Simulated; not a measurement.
Species: the dysprosium ion Dy4+. Configuration: [Xe] 4f7.75 5f0.25 (fractional occupations, a model configuration). Calculated with a radial shooting solver on a logarithmic mesh with Libxc functionals: scalar-relativistic Kohn-Sham, PBEsol, spin-polarised, spherical densities, finite nucleus; open shells are filled with parallel spins first (spin-orbit coupling, left out, can overturn this in heavy ions); Fermi nuclear charge, rms radius 5.2218 fm.

Radial electron density D(r) = 4 pi r^2 rho(r):

r (bohr)  D(r) (e/bohr)    spin D(r)
0.002589          20.10    0.0000154
0.003508          30.31    0.0000223
0.004755          43.77    0.0000298
0.006496          60.09    0.0000345
0.008803          75.68    0.0000278
0.01193           86.37  -0.00000675
0.01617           87.95   -0.0000973
0.02191           81.76    -0.000293
0.02994           78.72    -0.000721
0.04057           91.71     -0.00164
0.05499           113.2     -0.00320
0.07452           114.8     -0.00105
0.1018            93.63       0.0397
0.138             93.16        0.261
0.187             104.7         1.04
0.2534            74.56         2.95
0.3435            45.74         5.97
0.4692            54.03         8.44
0.636             42.50         7.99
0.8619            20.75         5.28
1.168             12.45         2.39
1.596             6.407        0.599
2.163             1.625        0.106
2.931            0.2261       0.0814
3.972           0.07043       0.0666
5.384           0.02397       0.0239
7.355          0.002572      0.00257

D(r) has 4 maxima, at r = 0.0146, 0.0650, 0.181, 0.492 bohr, and minima at 0.0279, 0.119, 0.352 bohr, inside which lie 1.93, 11.11, 29.36 electrons.

The run behind this needed 0.27 s on one thread of Arm Neoverse V2. The host was shared with other jobs, which can slow a run.
